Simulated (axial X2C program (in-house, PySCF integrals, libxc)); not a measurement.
LiAt⁻: from Re and ωe to a spectrum

A bond curve at the CCSD(T) level, with spin–orbit coupling, was computed with an in-house relativistic program for diatomic molecules (basis At dyall-acv3z [13s15p11d6f1g], Li dyall-av3z [9s9p3d] (cores contracted in-house)) for the state Ω = 1/2 (⟨Sz⟩ = 0.50, ⟨Lz⟩ = 0.00 at HF). Its fit gives Re = 2.7025 Å, ωe = 314.5 cm⁻¹, ωexe = 3.05 cm⁻¹ and αe = 4.764e-03 cm⁻¹; the masses are 209.9871 and 7.0160 u. Two-component means X2C with spin–orbit coupling and atomic mean-field Coulomb and Gaunt terms.

Correlated methods: 9 electrons correlated (number of frozen shells: At 5 s, 4 p, 3 d, 1 f; Li 1 s), 255 virtual spin orbitals or spinors in MP2, 90 natural virtuals in coupled cluster.

(1) Find the reduced mass, Be and the force constant.

(2) Estimate the centrifugal constant by the Kratzer relation.

(3) Where do the fundamental and the first overtone lie?

(4) Estimate De from a Morse curve and compare with the computed well depth of 1.153 eV to At- + Li.

(5) A Morse curve ties αe to the other constants (Pekeris). How well does that hold?

One determinant describes the state; a PBE0 search over occupations chose it and may have missed a lower one. Dissociation energies refer to the lowest single-determinant-based atoms at the same level and basis. Coupled cluster ran in a truncated set of natural virtual spinors; the MP2 energy of the rest was added. (T) has no such correction and the atoms are truncated less, which lowers De at CCSD(T) by a hundredth of an eV or more. With the outer-core shells frozen, correlated bond lengths of heavy atoms tend to come out a few hundredths of an ångström too long.

Results:

(1) From the CCSD(T) values: μ = 6.7892 u. Be = 16.8576/(μ Re²) = 0.34 cm⁻¹. k = 5.8918×10⁻⁷ μ ωe² = 0.396 mdyn/Å.

(2) D = 4Be³/ωe² = 1.59e-06 cm⁻¹.

(3) ν(1←0) = ωe − 2ωexe = 308.4 cm⁻¹; ν(2←0) = 2ωe − 6ωexe = 610.7 cm⁻¹.

(4) De(Morse) = ωe²/(4ωexe) = 1.005 eV against 1.153 eV computed, a ratio of 0.87. For De the Morse form works well here.

(5) αe(Morse) = 6Be²/ωe × (√(ωexe/Be) − 1) = 4.400e-03 cm⁻¹; the CCSD(T) curve gives 4.764e-03 cm⁻¹, a ratio of 0.92.

The calculation behind this (2 atoms in its input) needed 41 s of wall time on one thread of Arm Neoverse V1. The host was shared with other jobs, which can slow a run.
